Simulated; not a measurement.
The numbers below are computed, except where a source is named.
Question: The mean radii <r> (bohr) of the occupied orbitals of an atom or ion are listed with their occupations. Code: a radial shooting solver on a logarithmic mesh with Libxc functionals. Model: scalar-relativistic Kohn-Sham, XLYP, spin-polarised, spherical densities, point nucleus.

| orbital | occ. | <r> |
|---|---|---|
| 1s up | 1 | 0.008640 |
| 1s down | 1 | 0.008640 |
| 2s up | 1 | 0.03654 |
| 2s down | 1 | 0.03654 |
| 2p up | 3 | 0.03877 |
| 2p down | 3 | 0.03877 |
| 3s up | 1 | 0.09657 |
| 3s down | 1 | 0.09657 |
| 3p up | 3 | 0.1093 |
| 3p down | 3 | 0.1093 |
| 3d up | 5 | 0.1015 |
| 3d down | 5 | 0.1015 |
| 4s up | 1 | 0.2063 |
| 4s down | 1 | 0.2063 |
| 4p up | 3 | 0.2386 |
| 4p down | 3 | 0.2386 |
| 4d up | 5 | 0.2470 |
| 4d down | 5 | 0.2470 |
| 4f up | 7 | 0.2331 |
| 4f down | 7 | 0.2331 |
| 5s up | 1 | 0.4034 |
| 5s down | 1 | 0.4034 |
| 5p up | 3 | 0.4782 |
| 5p down | 3 | 0.4782 |
| 5d up | 5 | 0.5354 |
| 5d down | 5 | 0.5354 |
| 6s up | 1 | 0.7952 |
| 6s down | 1 | 0.7951 |
| 5f up | 7 | 0.6114 |
| 5f down | 7 | 0.6113 |
| 6p up | 3 | 1.0000 |
| 6p down | 3 | 0.9988 |
| 6d up | 5 | 1.293 |
| 6d down | 5 | 1.290 |
| 7s up | 1 | 1.742 |
| 7p up | 3 | 2.532 |
| 7p down | 3 | 2.554 |
| 7d up | 1 | 7.042 |

Name the element and its charge. Open shells, if any, are filled with parallel spins first.

Answer: Z = 118, oganesson, charge 0: Og in [Rn] 5f14 6d10 7s1 7p6 7d1. The 1s radius gives Z: for a bare nucleus <r> = (2 gamma + 1)/(2Z) with gamma = sqrt(1 - (Z/c)^2), 0.008546 bohr for Z = 118, and screening makes it slightly larger (0.008640 here). The occupations add up to 118, and the charge is Z minus that.

The calculation behind this needed 0.6 s of wall time on one thread (processor not recorded).
